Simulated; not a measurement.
Values are calculated unless marked as measured or tabulated.
Species: the holmium ion Ho49+. Configuration: [Ne] 3p6 4f2 (not the ground configuration).

Level of theory: scalar-relativistic Kohn-Sham, r2SCAN, spin-unpolarised, spherical densities, finite nucleus; meta-GGA in the generalised Kohn-Sham scheme; Fermi nuclear charge, rms radius 5.2022 fm (a radial shooting solver on a logarithmic mesh with Libxc functionals).

Energy parts (eV):
| part | energy |
|---|---|
| total | -276500.98 |
| kinetic | 303157.27 |
| electron-nucleus | -609529.80 |
| Hartree | 33937.92 |
| exchange-correlation | -4066.36 |

Orbitals (lengths in bohr, moments of r in powers of bohr; <r^-3> diverges for s and p1/2; r(90%) holds 90 % of the orbital's charge):
| orbital | occ. | eigenvalue (eV) | <r^2> | r(90%) | <r^-3> | <r> |
|---|---|---|---|---|---|---|
| 1s | 2 | -58984.36 | 0.0005881 | 0.0376 | - | 0.02074 |
| 2s | 2 | -12597.83 | 0.008947 | 0.135 | - | 0.08710 |
| 2p | 6 | -11559.30 | 0.007224 | 0.125 | 13850 | 0.07704 |
| 3s | 0 | -4863.805 | 0.05142 | 0.309 | - | 0.2125 |
| 3p | 6 | -4547.069 | 0.04991 | 0.308 | 3609 | 0.2079 |
| 3d | 0 | -4226.665 | 0.03887 | 0.280 | 503.9 | 0.1836 |
| 4f | 2 | -2165.803 | 0.1302 | 0.497 | 57.36 | 0.3414 |

The highest occupied level is 4f at -2165.8 eV. The configuration is held as typed, so some empty levels lie below it. The electron density at the nucleus is 8.234e+05 e/bohr^3 (large components only). The density falls to 0.001 e/bohr^3 at r = 0.89 bohr.

Cost: the calculation behind this took 0.04 s of wall time on one thread (processor not recorded).
